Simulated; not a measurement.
Results of a calculation; reference values are marked as such.
Species: Rn63+. Configuration: [Ne] 3s2 3p4 3d5 4s2 (not the ground configuration). Level of theory: scalar-relativistic Kohn-Sham, Wu-Cohen GGA, spin-polarised, spherical densities, point nucleus; open shells are filled with parallel spins first (spin-orbit coupling, left out, can overturn this in heavy ions) (a radial shooting solver on a logarithmic mesh with Libxc functionals).

Radial electron density D(r) = 4 pi r^2 rho(r):

r (bohr)   D(r) (e/bohr)    spin D(r)
0.0009349          14.44     0.000151
0.001179           19.85     0.000567
0.001499           27.26      0.00159
0.00189            36.51      0.00385
0.002384           48.02      0.00878
0.00303            62.26       0.0198
0.003821           77.73       0.0424
0.004858           94.18       0.0909
0.006127           108.4        0.185
0.007726           118.2        0.368
0.009822           121.2        0.721
0.01239            116.7         1.32
0.01575            107.8         2.33
0.01986            102.9         3.74
0.02504            109.8         5.51
0.03184            130.5         7.40
0.04015            150.8         9.09
0.05104            150.9         11.5
0.06437            125.0         17.2
0.08118            96.18         29.1
0.1032             89.76         45.1
0.1301             93.30         52.6
0.1654             73.42         41.9
0.2086             39.46         21.3
0.2631             19.33         6.28
0.3345             10.34        0.836
0.4218             3.537       0.0227
0.5363            0.4598     -0.00614
0.6763           0.02040    -0.000456
0.8529         0.0002286  -0.00000697

D(r) has 3 maxima, at r = 0.00951, 0.0453, 0.125 bohr, and minima at 0.0199, 0.0968 bohr, inside which lie 1.91, 11.22 electrons.

Timing: the run behind this took 0.24 s of wall time on one thread (processor not recorded).
